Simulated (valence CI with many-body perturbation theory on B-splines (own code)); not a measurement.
## Np IV: M1 decay

Level of theory: valence CI with perturbative core correlation (CI+MBPT): four valence electrons over a frozen Dirac-Fock core [Rn], radial functions for each j: 8 s, 8 p, 9 d, 9 f, 6 g, 3 h, 2 i, with the one-electron correlation potential Σ1 (screened to all orders), the two-electron term Σ2, the three-electron term Σ3, Breit, model QED; the open f shell's mean field enters the energy denominators; selected single and double excitations, second order for the rest, scaled by the run's own slope (own B-spline code, finite nucleus).

Against measured spectra of neutral and singly charged lanthanides and actinides this method errs by a few hundred cm⁻¹ within a configuration and by up to about 5,000 between configurations. No measured levels were compared; by estimate terms of the open shell hold to a few per cent of their energy, and close levels can change places. Core correlation moves these levels by up to 39000 cm⁻¹, and in measured spectra 5 to 20 % of such shifts remained as error; rates that hang on mixing are uncertain with them. Among the levels kept, up to 440 cm⁻¹ of a level comes from second order outside the variational space, and about a tenth of that is noise between levels of different J, which matters for small intervals.

Lines 1 to 50 of 118 in falling wavelength, among levels below 4.563 eV, chosen from the decays that carry over 1 % of a level's rate. Wavelengths and rates use the calculated energies, so an error of 2000 cm⁻¹ moves a line at 39550 Å by 79 % and its rate by three times that or more. S is in atomic units (e²a₀⁴ for E2 and M2, e²a₀⁶ for E3), for M1 in squared Bohr magnetons. Weak lines are less certain than strong ones. Lines between different terms over intervals too small for the method are left out, as are lines whose strength nearly cancels. Where a level lies close to another of its J and parity, the split of strength between their lines is uncertain. Intervals below about 2000 cm⁻¹, as at the head of this list, are uncertain by tens of per cent.

Names give the largest LS component (configuration and term), which can be under half, so a name can repeat, a term be missing and a line seem to break the LS rules; names also repeat where a configuration has a term twice. Letters in brackets count levels of one name in rising energy.

```tsv
λ vac (Å)	Upper	Lower	Type	A (s⁻¹)	S (a.u.)
60450	5f4 5F_1	5f4 5F_2	M1	2.11e-01	5.19e+00
51650	5f4 3P_0 [a]	5f4 3P_1	M1	2.66e-01	1.36e+00
42420	5f4 5D_1	5f4 5D_0	M1	5.53e-01	4.69e+00
40270	5f4 5I_8	5f4 5I_7	M1	4.70e-01	1.93e+01
39550	5f4 5F_4	5f4 5G_3	M1	1.96e-01	4.05e+00
39170	5f4 5G_3	5f4 3G_4 [a]	M1	1.94e-01	3.02e+00
38570	5f4 5G_2	5f4 5F_1	M1	9.69e-02	1.03e+00
37240	5f4 5S_2	5f4 5F_1	M1	2.63e-01	2.52e+00
34700	5f4 5I_7	5f4 5I_6	M1	1.31e+00	3.04e+01
32400	5f4 5G_6	5f4 5F_5 [b]	M1	4.11e-01	6.74e+00
28820	5f4 3D_3	5f4 3D_2	M1	4.93e-01	3.06e+00
28530	5f4 5I_6	5f4 5I_5	M1	2.88e+00	3.22e+01
27770	5f4 5G_5	5f4 5G_4	M1	1.78e+00	1.55e+01
27720	5f4 5F_5 [b]	5f4 5F_4	M1	1.38e+00	1.20e+01
27190	5f4 5F_3	5f4 5F_2	M1	1.21e+00	6.33e+00
25060	5f4 5F_5 [b]	5f4 5F_5 [a]	M1	6.15e-01	3.94e+00
24870	5f4 5F_4	5f4 5F_3	M1	1.78e+00	9.14e+00
24780	5f4 3D_3	5f4 5G_4	M1	1.40e-01	5.55e-01
24730	5f4 5I_5	5f4 5I_4	M1	3.61e+00	2.22e+01
24320	5f4 5D_1	5f4 3D_2	M1	5.08e-02	8.13e-02
23550	5f4 5G_2	5f4 5F_2	M1	1.34e+00	3.24e+00
23050	5f4 5S_2	5f4 5F_2	M1	9.45e-02	2.14e-01
21280	5f4 5F_5 [a]	5f4 3G_4 [a]	M1	2.18e+00	8.56e+00
21280	5f4 3F_2 [a]	5f4 3D_2	M1	5.44e-01	9.72e-01
19680	5f4 5F_4	5f4 3G_4 [a]	M1	1.57e+00	3.99e+00
19350	5f4 5G_3	5f4 5F_2	M1	2.17e+00	4.08e+00
19310	5f4 5G_4	5f4 5G_3	M1	4.50e+00	1.08e+01
18310	5f4 3L_8	5f4 3M_8 [a]	M1	4.85e-01	1.88e+00
17410	5f4 3D_2	5f4 5G_3	M1	9.32e-01	9.12e-01
16600	5f4 3M_9	5f4 3M_8 [a]	M1	3.02e+00	9.72e+00
16590	5f4 3M_8 [a]	5f4 5I_8	M1	3.61e+00	1.04e+01
16450	5f4 3G_3 [a]	5f4 5G_3	M1	1.25e-01	1.45e-01
15380	5f4 3F_4 [a]	5f4 5F_4	M1	5.02e-01	6.09e-01
15210	5f4 3D_2	5f4 5S_2	M1	1.28e+00	8.35e-01
15070	5f4 5G_5	5f4 5F_5 [a]	M1	2.09e+00	2.92e+00
15000	5f4 3D_2	5f4 5G_2	M1	2.95e+00	1.85e+00
14990	5f4 5G_4	5f4 5F_3	M1	2.29e-01	2.58e-01
14960	5f4 3D_3	5f4 5F_4	M1	1.13e+00	9.86e-01
14730	5f4 3L_7	5f4 5I_7	M1	2.89e+00	5.13e+00
14520	5f4 3F_4 [a]	5f4 5F_5 [a]	M1	2.19e+00	2.24e+00
14480	5f4 3G_3 [a]	5f4 5S_2	M1	2.38e+00	1.87e+00
14290	5f4 3G_3 [a]	5f4 5G_2	M1	5.05e+00	3.82e+00
14130	5f4 5G_6	5f4 5F_5 [a]	M1	2.92e+00	3.96e+00
14070	5f4 3I_5 [a]	5f4 5F_5 [a]	M1	8.31e-01	9.43e-01
13920	5f4 3L_8	5f4 3L_7	M1	4.30e+00	7.32e+00
13820	5f4 3D_2	5f4 5F_3	M1	3.42e+00	1.67e+00
13570	5f4 3G_4 [a]	5f4 5I_5	M1	1.15e+00	9.59e-01
13480	5f4 3I_5 [a]	5f4 3K_6 [a]	M1	3.82e-01	3.82e-01
13430	5f4 3K_7	5f4 3L_7	M1	4.40e+00	5.93e+00
13210	5f4 3G_3 [a]	5f4 5F_3	M1	2.92e+00	1.75e+00
```

Cost: the run behind this needed 13 min on one thread of Intel Xeon at 2.3 GHz. The host was shared, so the time is rough.
